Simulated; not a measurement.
Mulliken charges of `CB(C#N)C#N` from B3LYP/def2-TZVPP (PBE0-D4/def2-TZVP geometry).

```csv
atom,x (Å),y (Å),z (Å),charge (e)
C1,-0.394,-0.581,0.985,-0.268
B2,0.162,0.158,-0.251,0.126
C3,0.828,-0.599,-1.404,-0.145
N4,1.327,-1.199,-2.252,0.032
C5,0.022,1.676,-0.407,-0.145
N6,-0.095,2.820,-0.491,0.032
H7,-1.434,-0.844,0.730,0.117
H8,0.117,-1.521,1.194,0.125
H9,-0.445,0.043,1.878,0.125
```

Question: By hand: the dipole of these point charges (1 e Å = 4.8032 D).

Answer: Σ q r = (-0.167, -0.212, 0.349) e Å, of length 0.441 e Å = 2.12 D.

Question: How does the dipole of the full density compare? (Estimate.)

Answer: the program gave: (-0.279, -0.365, 0.607) e Å, 3.66 D; the point charges give 0.58 times that, at 1° from its direction.

Point charges leave out the atoms' own dipoles, such as those of lone pairs, and Mulliken's split depends on the basis, so the two needn't agree.

B3LYP here is the variant with VWN-RPA as its local correlation; programs differ in this.

Wall times of runs on this molecule (9 atoms): PBE0-D4/def2-TZVPP single point, 4.4 s; PBE0-D4/def2-TZVP relaxation, 56 s; PBE0-D4/def2-TZVP vibrational analysis, 3.6 min. They ran on 2 threads (processor not recorded). The program was a development build.
